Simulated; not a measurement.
Several starts with the same atoms were relaxed. [AlH3]+. Multiplicity 2 throughout.

Atoms are numbered as in this geometry, which each start damages in one way:

```xyz
4

Al     0.0000     0.0000     0.0000
H      0.6643    -0.4326     1.3347
H     -0.3115     1.4981    -0.2622
H     -0.3529    -1.0655    -1.0725
```
Charge +1, spin multiplicity 2.

Method: frozen-core CCSD(T)/cc-pVDZ, unrestricted as run.

```
                                          start  first stationary point                                                                                                                         final structure  point group  ΔE (kcal/mol)
-  --------------------------------------------  ----------------------  --------------------------------------------------------------------------------------------------------------------------------------  -----------  -------------
A  every atom displaced at random, sigma 0.10 A                 minimum  same bonds; against D: Al–H 1.55/1.68 against 1.56/2.12 Å; sorted bond angles differing by up to 52°, perhaps another electronic state          C2v            0.3
B  every atom displaced at random, sigma 0.30 A                 minimum                                                                                                                              same bonds          C2v            0.0
C                bond Al1-H4 stretched by 1.4 A                 minimum                                                                                                                              same bonds          C2v            0.0
D  every atom displaced at random, sigma 0.20 A                 minimum                                                                                                                              same bonds          C2v            0.0
E  every atom displaced at random, sigma 0.40 A                 minimum                                                                                                                              same bonds          C2v            0.0
F                all coordinates scaled by 1.25                 minimum  same bonds; against D: Al–H 1.55/1.68 against 1.56/2.12 Å; sorted bond angles differing by up to 51°, perhaps another electronic state          C2v            0.3
G                all coordinates scaled by 0.88                 minimum                                                                                                                              same bonds          C2v            0.0
H                bond Al1-H2 stretched by 0.5 A                 minimum                                                                                                                              same bonds          C2v            0.0
```

ΔE is the electronic energy of the final structure above the lowest one found. Bonds are judged by distance (1.2 times the sum of covalent radii, 1.32 for bridging hydrogen, 1.5 where pieces are held stiffly; atoms across a flat four-ring of two O, N, S or halogen bridges, and doubly bridged s-block atoms, are not joined). An optimiser finds the nearest stationary point, so a lower structure may exist.
